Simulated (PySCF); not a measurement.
## Distorted geometries of [Nd(CO)2]3+

[Nd(CO)2]3+ (singlet in the valence; each metal's 4f electrons, 3 of them, lie in its core potential, out of spins and levels). PySCF 2.14.0, RKS PBE0, Nd lcecp-1-SVP with ECP49, C def2-SVP, O def2-SVP; non-relativistic Hamiltonian with scalar-relativistic core potentials where named; density fitting; no spin-orbit coupling. Relaxed geometry:

```xyz
5

Nd   -1.2510    0.0582    0.0000
C     0.2100   -0.0098    2.2351
O     0.8082   -0.0376    3.1719
C     0.2100   -0.0098   -2.2351
O     0.8082   -0.0376   -3.1719
```

Q: Order these distorted geometries by energy above the relaxed one, lowest first.
A.
```xyz
5

Nd   -1.2518    0.1176   -0.0109
C     0.2675    0.0135    2.2024
O     0.8899   -0.0479    3.1305
C     0.1343   -0.0261   -2.1683
O     0.7456   -0.0937   -3.1536
```
B.
```xyz
5

Nd   -1.2230    0.0689   -0.0040
C     0.2121    0.0057    2.1917
O     0.7635   -0.0518    3.2030
C     0.2661    0.0058   -2.2439
O     0.7668   -0.0652   -3.1468
```
C.
```xyz
5

Nd   -1.2265    0.0644   -0.0222
C     0.2098    0.0067    2.2395
O     0.8119   -0.0742    3.1922
C     0.2018    0.0138   -2.1822
O     0.7886   -0.0473   -3.2274
```

A: A (0.20 eV), C (0.51 eV), B (0.64 eV).

Q: Which forces (eV/Å) act in the one that lies 0.51 eV up?

A: 
```
Nd  -0.24  0.04  0.46
C    1.30 -0.25  2.03
O   -1.32  0.23 -2.07
C    4.82 -0.53 -8.67
O   -4.57  0.51  8.25
```
Forces carry noise of the integration grid, about 0.01 to 0.03 eV/Å.

An lcecp potential fixes the number of 4f electrons, so in runs with it no electron can move into or out of that shell.

Timing: 4 timed runs behind this (inputs of 5 atoms) needed 2.9 to 55 s of wall time each, on 2 threads of Arm Neoverse V1. The hosts were shared with other jobs, which can slow a run.
